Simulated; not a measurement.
F (SMILES [F]), doublet.

Input for the program:
Input:
```yaml
crystal:
  periodic: [false, false, false]
  atoms:
    - {symbol: F, position_ang: [0.00000000, 0.00000000, 0.00000000]}
basis:
  gaussian:
    orbitals: aug-cc-pVDZ
hamiltonian:
  xc: pbe
magnetization: {spin_polarized: true, initial_magnetization: 1}
```

### Question
What does this run give for the number of basis functions, total energy, <S^2>?

### Answer

The number of basis functions is 23 and the total energy is -99.6393 Eh. The <S^2> comes out as 0.751.
